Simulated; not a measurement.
Cost and result for the atomization energy of `COC(=O)C(F)(F)F` (11 atoms, 10 bonds).

Z-matrix (Å, degrees):
```
C
O 1 1.430
H 1 1.090 2 110.1
H 1 1.086 2 105.6 3 119.7
H 1 1.090 2 110.2 3 -120.6
C 2 1.320 1 115.3 3 60.6
C 6 1.545 2 109.6 1 -179.9
O 6 1.193 2 127.1 1 0.0
F 7 1.333 6 110.5 2 -59.5
F 7 1.333 6 110.4 2 60.3
F 7 1.321 6 110.4 2 -179.6
```

The species carries charge 0 and has multiplicity 1. The structure was optimised at the PBE0-D4/def2-TZVP level. Program: an electronic-structure code. All runs use 2 threads of an AMD EPYC 7R13 on a shared host and a share of an NVIDIA H100 80 GB. Times are those of one run each, without the atoms' runs, and a repeat can differ threefold. Electronic energies, without spin–orbit coupling; frozen cores. CCSD(T)/CBS adds CCSD(T) − MP2 in def2-TZVPP to the MP2 limit, and its time is that of the two runs behind it. T1 = 0.014. HSE06 is the plane-wave form, built on full-range PBE exchange.

CCSD(T)/CBS is a level of theory with its own doubt, some kJ/mol a heavy atom from the limit and from the frozen cores, so smaller differences don't rank the functionals.

```
                             level  functions  wall time  atomization (kJ/mol)  difference from CCSD(T)/CBS  per bond
                BLYP-D4/def2-TZVPP        290      1.7 s                4725.1                         48.2       4.8
               BHLYP-D4/def2-TZVPP        290      1.9 s                4406.5                       -270.4     -27.0
                  CCSD(T)/def2-SVP        127        2 s                4464.1                       -212.8     -21.3
              revPBE-D4/def2-TZVPP        290      2.1 s                4727.2                         50.3       5.0
r2SCAN-D4/def2-TZVPP (with forces)        290      2.2 s                4727.7                         50.8       5.1
             r2SCANh-D4/def2-TZVPP        290      2.4 s                4663.2                        -13.7      -1.4
                 B97M-V/def2-TZVPP        290      2.4 s                4687.7                         10.8       1.1
           CAM-B3LYP-D4/def2-TZVPP        290      2.6 s                4715.4                         38.5       3.9
                 B2PLYP/def2-TZVPP        290      2.6 s                4633.7                        -43.2      -4.3
               HSE06-D4/def2-TZVPP        290      2.8 s                4724.5                         47.6       4.8
                    MP2/def2-QZVPP        546      3.1 s                4821.8                        144.9      14.5
                CCSD(T)/def2-TZVPP        290      4.8 s                4544.7                       -132.2     -13.2
                 CCSD(T)/CBS(def2)          –      7.9 s                4676.9                          0.0       0.0
```

From PBE to PBE0 (25 % exact exchange), in def2-TZVPP and without D4, the atomization energy moves by −190.1 kJ/mol: exact exchange takes away binding that semilocal exchange gives to molecules. The D4 term adds +32.9 kJ/mol with B3LYP and +17.4 kJ/mol with PBE0; it sums over pairs of atoms, weighted by their polarisabilities, and B3LYP, whose exchange is more repulsive, gets the larger term. In def2-TZVPP, CCSD(T) changes the Hartree–Fock value by +1387.8 kJ/mol (the triples alone add +107.3 kJ/mol) and MP2 changes it by +1586.8 kJ/mol; breaking electron pairs costs correlation energy, which Hartree–Fock lacks.

B3LYP here is the variant with VWN-RPA as its local correlation; programs differ in this.
